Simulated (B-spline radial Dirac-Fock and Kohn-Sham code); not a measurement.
These are calculated numbers from a radial finite-basis atomic code; the model is relativistic Hartree-Fock (Dirac-Fock) wave functions, averaged over the configuration.

Question: This computed X-ray form factor belongs to an atom or ion in its tabulated ground configuration. Which?

```tsv
sin θ/λ (Å⁻¹)	f₀
0.1	2.000
0.2	1.999
0.6	1.988
1	1.967
1.4	1.936
2.5	1.806
3	1.730
3.5	1.646
5	1.370
```

Answer: Kr³⁴⁺, with 2 electrons in 1s2. f₀ tends to the number of electrons as s goes to zero, which the first rows give only roughly, and the rate of fall reflects the nuclear charge, 36.

Question: This computed X-ray form factor belongs to an atom or ion in its tabulated ground configuration. Which?

```tsv
sin θ/λ (Å⁻¹)	f₀
0.2	22.876
0.35	22.622
0.4	22.508
0.5	22.238
0.6	21.914
0.8	21.120
1.6	16.675
2.5	11.506
6	4.606
```

Answer: Pb⁵⁹⁺, with 23 electrons in [Ar] 3d5. f₀ tends to the number of electrons as s goes to zero, which the first rows give only roughly, and the rate of fall reflects the nuclear charge, 82.

Question: This computed X-ray form factor belongs to an atom or ion in its tabulated ground configuration. Which?

```tsv
sin θ/λ (Å⁻¹)	f₀
0.05	79.660
0.5	57.691
0.9	39.926
1	36.883
1.2	31.776
1.6	23.960
2.5	14.873
4	9.389
6	5.387
```

Answer: Am¹⁵⁺, with 80 electrons in [Xe] 4f14 5d10 6s2. f₀ tends to the number of electrons as s goes to zero, which the first rows give only roughly, and the rate of fall reflects the nuclear charge, 95.

Question: This computed X-ray form factor belongs to an atom or ion in its tabulated ground configuration. Which?

| sin θ/λ (Å⁻¹) | f₀ |
| --- | --- |
| 0.15 | 39.769 |
| 0.2 | 39.591 |
| 0.3 | 39.089 |
| 0.5 | 37.556 |
| 0.6 | 36.561 |
| 0.8 | 34.232 |
| 1.8 | 21.681 |
| 2 | 19.804 |
| 4 | 10.021 |

Answer: Es⁵⁹⁺, with 40 electrons in [Kr] 4d4. f₀ tends to the number of electrons as s goes to zero, which the first rows give only roughly, and the rate of fall reflects the nuclear charge, 99.

Question: This computed X-ray form factor belongs to an atom or ion in its tabulated ground configuration. Which?

```
sin θ/λ (Å⁻¹)      f₀
         0.05  78.348
          0.1  76.490
         0.15  73.679
          0.2  70.246
         0.35  59.075
          0.6  44.625
          0.9  33.693
          1.4  21.988
          3.5   8.701
```

Answer: Bi⁴⁺, with 79 electrons in [Xe] 4f14 5d10 6s1. f₀ tends to the number of electrons as s goes to zero, which the first rows give only roughly, and the rate of fall reflects the nuclear charge, 83.
